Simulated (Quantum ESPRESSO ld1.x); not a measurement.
Results of a calculation; reference values are marked as such.
The scandium ion Sc2+, 19 electrons, occupied as [Ar] 4s1 (not the ground configuration).

Code: ld1.x of Quantum ESPRESSO 7.5. Model: Dirac Kohn-Sham, PBE, spin-unpolarised, spherical densities, point nucleus.

Energy parts (hartree):
total: -763.218
kinetic: 769.988
electron-nucleus: -1799.148
Hartree: 304.240
exchange-correlation: -38.299

Orbitals (lengths in bohr, moments of r in powers of bohr; <r^-3> diverges for s and p1/2):
orbital  occ.  eigenvalue (hartree)  <r^-3>     <r^2>      <r>  small-component weight
1s1/2       2              -162.382       -  0.007176  0.07304                5.64e-03
2s1/2       2              -18.2671       -    0.1396   0.3434                9.65e-04
2p1/2       2              -15.2154       -    0.1157   0.3059                9.43e-04
2p3/2       4              -15.0449   219.8    0.1176   0.3085                9.34e-04
3s1/2       2              -2.80955       -     1.291    1.059                1.99e-04
3p1/2       2              -2.02354       -     1.503    1.132                1.72e-04
3p3/2       4              -2.00382   25.60     1.521    1.140                1.70e-04
3d3/2       0              -0.83799   1.923     2.535    1.424                1.03e-04
3d5/2       0              -0.83640   1.906     2.543    1.426                1.03e-04
4s1/2       1              -0.66127       -     9.789    2.947                3.66e-05
4p1/2       0              -0.49952       -     13.14    3.409                2.88e-05
4p3/2       0              -0.49714   3.104     13.25    3.424                2.86e-05
5s1/2       0              -0.26902       -     41.13    6.056                1.42e-05

The highest occupied level is 4s1/2 at -17.994 eV. The configuration is held as typed, so some empty levels lie below it. The density falls to 0.001 e/bohr^3 at r = 3.96 bohr.

Time and hardware: the run behind this needed 0.96 s on one thread (processor not recorded).
